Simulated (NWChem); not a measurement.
```tsv
	SMILES	formula	geometry optimised at
A	CO[SeH]	CH4OSe	PBE0/def2-SVP
B	CO[Se]F	CH3FOSe	PBE0/def2-SVP
C	I[Se]OC	CH3IOSe	PBE0/def2-SVP
D	CO[Se]Cl	CH3ClOSe	PBE0/def2-SVP
```

Q: Rank by lowest singlet excitation energy, lowest first, as NWChem gives it at PBE0/def2-SVPD, TDA; def2 core potentials past Kr. Flexible species stand in one conformer each, which need not be the lowest.

A: C (2.43 eV), D (2.96 eV), B (3.31 eV), A (3.89 eV)
